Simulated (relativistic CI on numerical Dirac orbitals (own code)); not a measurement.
## Calculated levels, Mc³⁶⁺

Method of calculation: Dirac-Coulomb-Breit CI, orbitals from a KLI potential per configuration, QED by a radiative potential, unscaled Slater integrals (own radial code, finite nucleus).

Configuration list (outside the closed core [Kr] 4d10 4f14): 5s2.5p6.5d10.5f, 5s2.5p6.5d10.6s, 5s2.5p6.5d10.5g, 5s2.5p6.5d9.5f2, 5s2.5p6.5d10.6p, 5s2.5p6.5d9.5f.6s, 5s2.5p6.5d9.5f.5g, 5s2.5p6.5d10.6d, 5s2.5p5.5d10.5f2, 5s2.5p6.5d9.5f.6p, 5s2.5p6.5d10.6f, 5s2.5p6.5d10.7s, 5s2.5p5.5d10.5f.5g, 5s2.5p6.5d10.7p, 5s.5p6.5d10.5f2, 5s2.5p6.5d10.6g, 5s2.5p6.5d10.7d, 5s2.5p5.5d10.5f.6s, 5s2.5p6.5d10.8s. Double excitations out of closed p, d and f shells are left out; levels of such configurations are missing from the list, as are those of other unlisted configurations, and high levels can miss mixing partners.

The lowest level is 5s2.5p6.5d10.5f 2F°_5/2, with 100 % of that term; Hund's rules for 5s2.5p6.5d10.5f give 2F° with J = 5/2, in agreement.

| No. | Configuration | Term | J | E (cm⁻¹) | % | jj configuration (%) |
| --- | --- | --- | --- | --- | --- | --- |
| 1 | 5s2.5p6.5d10.5f | 2F° | 5/2 | 0 | 100 | 5f5/2 (100) |
| 2 | 5s2.5p6.5d10.5f | 2F° | 7/2 | 89611 | 100 | 5f7/2 (100) |
| 3 | 5s2.5p6.5d10.6s | 2S | 1/2 | 287103 | 100 | 6s (100) |
| 4 | 5s2.5p6.5d10.6p | 2P° | 1/2 | 749353 | 99 | 6p1/2 (99) |
| 5 | 5s2.5p6.5d10.6p | 2P° | 3/2 | 1669571 | 99 | 6p3/2 (99) |
| 6 | 5d9.5f2(3H) | 4F | 5/2 | 1704829 | 38 | 5d5/2^5 5f5/2^2 (97) |
| 7 | 5d9.5f2(3H) | 4F | 3/2 | 1706534 | 86 | 5d5/2^5 5f5/2^2 (92) |
| 8 | 5d9.5f2(3H) | 4G | 7/2 | 1722651 | 35 | 5d5/2^5 5f5/2^2 (94) |
| 9 | 5d9.5f2(3H) | 2K | 13/2 | 1736723 | 44 | 5d5/2^5 5f5/2^2 (99) |
| 10 | 5d9.5f2(3H) | 4H | 9/2 | 1743427 | 31 | 5d5/2^5 5f5/2^2 (97) |
| 11 | 5d9.5f2(3H) | 4G | 5/2 | 1745511 | 25 | 5d5/2^5 5f5/2^2 (94) |
| 12 | 5d9.5f2(3H) | 4I | 11/2 | 1754642 | 32 | 5d5/2^5 5f5/2^2 (98) |
| 13 | 5d9.5f2(3F) | 4D | 3/2 | 1763099 | 37 | 5d5/2^5 5f5/2^2 (92) |
| 14 | 5d9.5f2(3H) | 4G | 7/2 | 1766991 | 34 | 5d5/2^5 5f5/2^2 (94) |
| 15 | 5d9.5f2(3F) | 4P | 1/2 | 1776389 | 57 | 5d5/2^5 5f5/2^2 (90) |
| 16 | 5d9.5f2(3F) | 2H | 9/2 | 1783223 | 28 | 5d5/2^5 5f5/2^2 (96) |
| 17 | 5d9.5f2(3H) | 4F | 7/2 | 1785628 | 37 | 5d5/2^5 5f5/2 5f7/2 (97) |
| 18 | 5d9.5f2(3F) | 4F | 9/2 | 1802309 | 46 | 5d5/2^5 5f5/2 5f7/2 (92) |
| 19 | 5d9.5f2(3H) | 4K | 15/2 | 1809446 | 71 | 5d5/2^5 5f5/2 5f7/2 (100) |
| 20 | 5d9.5f2(3H) | 4F | 5/2 | 1810086 | 43 | 5d5/2^5 5f5/2 5f7/2 (92) |
| 21 | 5d9.5f2(1I) | 2G | 7/2 | 1815287 | 39 | 5d5/2^5 5f5/2 5f7/2 (93) |
| 22 | 5d9.5f2(3F) | 4H | 11/2 | 1817741 | 49 | 5d5/2^5 5f5/2 5f7/2 (98) |
| 23 | 5d9.5f2(3P) | 4D | 5/2 | 1822922 | 26 | 5d5/2^5 5f5/2^2 (72) |
| 24 | 5d9.5f2(3F) | 4H | 13/2 | 1825064 | 42 | 5d5/2^5 5f5/2 5f7/2 (98) |
| 25 | 5d9.5f2(1I) | 2L | 17/2 | 1831693 | 65 | 5d5/2^5 5f5/2 5f7/2 (94) |
| 26 | 5d9.5f2(3F) | 2H | 9/2 | 1833718 | 47 | 5d5/2^5 5f5/2 5f7/2 (96) |
| 27 | 5d9.5f2(3F) | 4D | 5/2 | 1835820 | 36 | 5d5/2^5 5f5/2 5f7/2 (83) |
| 28 | 5d9.5f2(3F) | 2G | 7/2 | 1837648 | 34 | 5d5/2^5 5f5/2 5f7/2 (80) |
| 29 | 5d9.5f2(1G) | 2D | 3/2 | 1841375 | 61 | 5d5/2^5 5f5/2 5f7/2 (94) |
| 30 | 5d9.5f2(3H) | 4G | 9/2 | 1841447 | 49 | 5d5/2^5 5f5/2 5f7/2 (96) |

Energies count from the lowest computed level; ° marks odd parity. Percentages are summed over parent terms; the parents shown are those of the largest component, closed shells are left out there. Filled j subshells are mostly left out of the jj labels.

The mean weight of the leading LS term, summed over parents, in these 30 levels is 53 %, and that of the leading jj configuration (from the same eigenvectors) 94 %, so jj coupling describes them better and the LS labels are nominal.

At this charge transitions that keep the count of f electrons are usually good to a few per cent. Terms inside the open d or f shell come out 10 to 20 % too wide with unscaled integrals. Levels that differ in their count of f electrons can be misplaced by several ten thousand cm⁻¹, since the correlation energy of f electrons is missing or only estimated; rates across such gaps can be off by orders of magnitude.

LS names give the leading component of a level, which can be under half, so a name can repeat, a term be missing and a line seem to break the LS rules.

Time and hardware: the calculation behind this took 2.4 s (wall time) on one thread of Arm Neoverse V1. The host was shared, so the time is rough.
